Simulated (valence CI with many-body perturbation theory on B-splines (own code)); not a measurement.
**Level structure of Db⁹¹⁺**

Level of theory: configuration interaction combined with many-body perturbation theory (CI+MBPT): four valence electrons over a frozen Dirac-Fock core [Ne], a basis of 9 s, 9 p, 8 d, 6 f, 3 g, 1 h functions for each j, with the one-electron correlation potential Σ1, the two-electron term Σ2, the three-electron term Σ3, Breit, model QED; selected CI, second order for the rest, scaled by the run's own slope (own B-spline code, finite nucleus).

The last digits are not significant, and no measured levels were compared; by estimate large intervals hold to a few tenths of a per cent, small ones and those within an open d or f shell to about a per cent.

Levels 1 to 45 of 47, with energies above the lowest level, (3s^2 3p1/2^2) J=0. "Leading %" is the weight of the configuration and term that name the level; weights of strongly mixed levels are sums over their largest components and can fall short, so below about 35 % the name and the second component can differ from the true leading terms, or belong to a minority configuration. In the jj column 3d3/2^4 stands for four electrons in 3d with j = 3/2. Lifetimes count E1, E2, E3, M1 and M2 decay at the calculated energies, and are blank where another channel may lead or the interval is too uncertain; long ones can be off by a factor of two.

```
No.  Configuration  Term  J  E (× 10³ cm⁻¹)  Leading %  Lifetime      g                    Leading jj
  1        3s2 3p2    3P  0            0.00         67                           3s^2 3p1/2^2 (100 %)
  2        3s2 3p2    3P  1           16716        100   20.4 ps  1.475      3s^2 3p1/2 3p3/2 (100 %)
  3        3s2 3p2    1D  2           16817         66    208 ps  1.136      3s^2 3p1/2 3p3/2 (100 %)
  4         3s 3p3   3P°  2           19190         48   13.1 ps  1.457       3s 3p1/2^2 3p3/2 (96 %)
  5         3s 3p3   1P°  1           19450         22   99.3 fs  1.021       3s 3p1/2^2 3p3/2 (68 %)
  6      3s2 3p 3d   3F°  2           19487         73   33.1 ps  0.753       3s^2 3p1/2 3d3/2 (97 %)
  7      3s2 3p 3d   3D°  1           20180         34   6.48 fs  0.912       3s^2 3p1/2 3d3/2 (68 %)
  8      3s 3p2 3d    3D  1           22027         48   7.04 ps  0.460      3s 3p1/2^2 3d3/2 (100 %)
  9      3s 3p2 3d    3D  2           22129         30   6.60 ps  1.080      3s 3p1/2^2 3d3/2 (100 %)
 10      3s2 3p 3d   3P°  2           23021         48    436 fs  1.265       3s^2 3p1/2 3d5/2 (99 %)
 11      3s2 3p 3d   3F°  3           23056         46    527 fs  1.082      3s^2 3p1/2 3d5/2 (100 %)
 12      3s 3p2 3d    3D  3           25505         39    514 fs  1.310      3s 3p1/2^2 3d5/2 (100 %)
 13      3s 3p2 3d    3D  2           25696         26    484 fs  1.031      3s 3p1/2^2 3d5/2 (100 %)
 14        3s2 3p2    3P  2           33652         66   4.97 ps  1.302           3s^2 3p3/2^2 (99 %)
 15        3s2 3p2    1S  0           33908         66   6.19 ps                  3s^2 3p3/2^2 (99 %)
 16         3s 3p3   3D°  2           35746         50   71.9 fs  1.493       3s 3p1/2 3p3/2^2 (93 %)
 17         3s 3p3   3D°  3           36000         94    105 fs  1.290       3s 3p1/2 3p3/2^2 (94 %)
 18         3s 3p3   3P°  0           36085         76   77.1 fs              3s 3p1/2 3p3/2^2 (76 %)
 19         3s 3p3   1D°  2           36234         44   35.4 fs  1.105       3s 3p1/2 3p3/2^2 (57 %)
 20         3s 3p3   3P°  1           36281         22   54.7 fs  1.216       3s 3p1/2 3p3/2^2 (65 %)
 21         3s 3p3   3P°  1           36489         36   10.1 fs  1.304       3s 3p1/2 3p3/2^2 (99 %)
 22      3s2 3p 3d   3F°  3           36699         49   15.3 fs  1.053       3s^2 3p3/2 3d3/2 (95 %)
 23      3s2 3p 3d   3P°  0           36862         76   9.27 fs              3s^2 3p3/2 3d3/2 (76 %)
 24      3s2 3p 3d   3P°  1           36866         35   7.02 fs  1.130       3s^2 3p3/2 3d3/2 (65 %)
 25         3s 3p3   1D°  2           36894         33   5.85 fs  1.039       3s^2 3p3/2 3d3/2 (51 %)
 26      3s 3p2 3d    5F  2           38385         36    402 fs  1.068   3s 3p1/2 3p3/2 3d3/2 (89 %)
 27      3s 3p2 3d    5D  0           38444         77   1.96 ps          3s 3p1/2 3p3/2 3d3/2 (97 %)
 28      3s 3p2 3d    5D  1           38469         47    507 fs  1.075  3s 3p1/2 3p3/2 3d3/2 (100 %)
 29      3s 3p2 3d    5F  3           38542         39    438 fs  1.092  3s 3p1/2 3p3/2 3d3/2 (100 %)
 30      3s 3p2 3d    3G  4           38764         33   4.66 ps  1.112   3s 3p1/2 3p3/2 3d3/2 (99 %)
 31            3p4    3P  2           38790         32   50.8 fs  1.250   3s 3p1/2 3p3/2 3d3/2 (50 %)
 32      3s 3p2 3d    3F  2           38913         48   32.8 fs  0.898   3s 3p1/2 3p3/2 3d3/2 (82 %)
 33            3p4    1S  0           38995         35   44.8 fs               3p1/2^2 3p3/2^2 (53 %)
 34      3s 3p2 3d    1F  3           39051         25   13.4 fs  1.093  3s 3p1/2 3p3/2 3d3/2 (100 %)
 35      3s 3p2 3d    3P  1           39121         22   12.6 fs  1.290  3s 3p1/2 3p3/2 3d3/2 (100 %)
 36      3s 3p2 3d    3G  3           39144         28   12.8 fs  1.051  3s 3p1/2 3p3/2 3d3/2 (100 %)
 37      3s 3p2 3d    3D  1           39161         42   12.0 fs  1.078  3s 3p1/2 3p3/2 3d3/2 (100 %)
 38      3s 3p2 3d    3D  2           39228         16   8.54 fs  1.219   3s 3p1/2 3p3/2 3d3/2 (80 %)
 39        3s2 3d2    3F  2           39480         22   6.45 fs  0.980   3s 3p1/2 3p3/2 3d3/2 (48 %)
 40      3s 3p2 3d    3D  1           39545         35   6.24 fs  0.994   3s 3p1/2 3p3/2 3d3/2 (99 %)
 41        3s2 3d2    3P  0           39591         25   7.94 fs                  3s^2 3d3/2^2 (39 %)
 42      3s2 3p 3d   3F°  4           39671         99   12.6 ps  1.222       3s^2 3p3/2 3d5/2 (99 %)
 43      3s2 3p 3d   1D°  2           39810         45    591 fs  1.192       3s^2 3p3/2 3d5/2 (99 %)
 44        3s2 3d2    3F  2           39972         32   4.30 fs  0.892   3s 3p1/2 3p3/2 3d3/2 (48 %)
 45      3s2 3p 3d   3D°  3           40040         68    261 fs  1.203       3s^2 3p3/2 3d5/2 (98 %)
```

The ionisation energy to 3s2 3p 2P°_1/2 of the next ion comes out as 16167 eV (NIST: 16200 ± 300 eV (theoretical)). All 47 levels together are meant to be complete up to 40342 × 10³ cm⁻¹.

The calculation behind this took 35 s of wall time on one thread of Arm Neoverse V1. The host was shared with other jobs, which can slow a run.
